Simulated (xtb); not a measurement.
Someone meant to run GFN2-xTB with ALPB(water) (xtb) on diarsenic (As2), singlet, geometry from GFN2-xTB.

xtb was given this input:
```
$ xtb mol.xyz --gfn 2 --chrg 0 --uhf 0 --alpb water --json

# file mol.xyz
3

As   -0.00000000   -0.00000000   -1.04699221
As    0.00000000    0.00000000    1.04699221
```

Output, abridged:

```
########################################################################
[ERROR] Program stopped due to fatal error
-2- reading geometry input 'mol.xyz' failed
-1- Error: Atom number missmatch in xyz file
 --> mol.xyz:1:1
  |
1 | 3
  | ^ found 2 atoms in input
  |
########################################################################
```

### Question
Why isn't this the intended calculation, and what should change?

### Answer
The first line of the XYZ file counts one atom too many. The program stops before any SCF cycle: `-1- Error: Atom number missmatch in xyz file`. Mend: give the true count.
```diff
 # file mol.xyz
-3
+2
```
The mended run converges to -4.72960 Eh.
